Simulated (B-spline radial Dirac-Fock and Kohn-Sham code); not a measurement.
# What relativity does to the binding energies of Pa¹⁷⁺

System: the Pa¹⁷⁺ ion in the configuration 1s2 2s2 2p6 3s2 3p6 3d10 4s2 4p6 4d10 4f14 5s2 5p6 5d6.

Both columns are ΔSCF binding energies of the configuration average from a radial finite-basis atomic code: non-relativistic Hartree-Fock with a point nucleus, and Dirac-Fock with a finite nucleus and the Coulomb interaction alone, averaged over the two j levels with weights 2j+1.

| shell | Hartree-Fock (eV) | Dirac-Fock (eV) | shift (eV) | shift (%) |
| --- | --- | --- | --- | --- |
| 1s | 99122.2 | 113651.1 | +14528.94 | +14.66 |
| 2s | 17557.9 | 21558.7 | +4000.80 | +22.79 |
| 2p | 16965.3 | 18341.8 | +1376.52 | +8.11 |
| 3s | 4706.5 | 5735.4 | +1028.98 | +21.86 |
| 3p | 4418.3 | 4813.8 | +395.52 | +8.95 |
| 3d | 3885.9 | 3859.3 | -26.60 | -0.68 |
| 4s | 1452.4 | 1732.6 | +280.14 | +19.29 |
| 4p | 1318.9 | 1422.5 | +103.59 | +7.85 |
| 4d | 1071.5 | 1062.7 | -8.86 | -0.83 |
| 4f | 729.2 | 696.2 | -33.00 | -4.52 |
| 5s | 555.6 | 629.0 | +73.38 | +13.21 |
| 5p | 498.7 | 524.0 | +25.28 | +5.07 |
| 5d | 402.6 | 399.6 | -3.04 | -0.76 |

Relativity binds 1s, 2s, 2p, 3s, 3p, 4s, 4p, 5s, 5p more strongly, among those listed most of all 2s in relative terms, and 3d, 4d, 4f, 5d more weakly, because the contracted s and p shells screen the nucleus better.

Values without a named source are computed, but for edge energies of neutral atoms, which are taken from tables.
